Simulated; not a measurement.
The numbers below are computed, except where a source is named.
All-electron atom: Rg in [Hg] 5f14 6p4 6d10 7s1 7p2 (a chosen configuration; the ground configuration is not known). Level of theory: Dirac Kohn-Sham, PBEsol, spin-unpolarised, spherical densities, finite nucleus; open shells fill j = l - 1/2 first; Fermi nuclear charge, rms radius 6.05 fm (estimated from 0.836 A^(1/3) + 0.57 fm) (a radial shooting solver on a logarithmic mesh with Libxc functionals).

Unscreened Slater integrals over Kohn-Sham orbitals (eV). Large and small components are both included. Empty in this configuration: 7p3/2.

| integral | value |
|---|---|
| F0(7p1/2,7p1/2) | 8.0963 |
| F0(7p1/2,6d5/2) | 9.7125 |
| G3(7p1/2,6d5/2) | 2.1392 |
| F0(7p1/2,7s1/2) | 8.9769 |
| G1(7p1/2,7s1/2) | 5.7785 |
| F0(7p1/2,6d3/2) | 9.8473 |
| G1(7p1/2,6d3/2) | 2.5571 |
| F0(7p1/2,7p3/2) | 6.4407 |
| G2(7p1/2,7p3/2) | 2.7463 |
| F0(6d5/2,6d5/2) | 14.014 |
| F2(6d5/2,6d5/2) | 7.3988 |
| F4(6d5/2,6d5/2) | 4.9413 |
| F0(6d5/2,7s1/2) | 11.544 |
| G2(6d5/2,7s1/2) | 4.1841 |
| F0(6d5/2,6d3/2) | 14.516 |
| F2(6d5/2,6d3/2) | 7.6543 |
| G2(6d5/2,6d3/2) | 7.6102 |
| G4(6d5/2,6d3/2) | 5.0958 |
| F0(6d5/2,7p3/2) | 7.0848 |
| F2(6d5/2,7p3/2) | 2.0414 |
| G1(6d5/2,7p3/2) | 0.91148 |
| G3(6d5/2,7p3/2) | 0.69905 |
| F0(7s1/2,7s1/2) | 10.270 |
| F0(7s1/2,6d3/2) | 11.782 |
| G2(7s1/2,6d3/2) | 3.6982 |
| F0(7s1/2,7p3/2) | 6.8239 |
| G1(7s1/2,7p3/2) | 2.5587 |
| F0(6d3/2,6d3/2) | 15.083 |
| F2(6d3/2,6d3/2) | 8.0059 |
| F0(6d3/2,7p3/2) | 7.1337 |
| F2(6d3/2,7p3/2) | 1.8804 |
| G1(6d3/2,7p3/2) | 0.67038 |
| G3(6d3/2,7p3/2) | 0.55004 |
| F0(7p3/2,7p3/2) | 5.5400 |
| F2(7p3/2,7p3/2) | 2.8565 |

Run time: the calculation behind this took 0.21 s of wall time on one thread (processor not recorded).
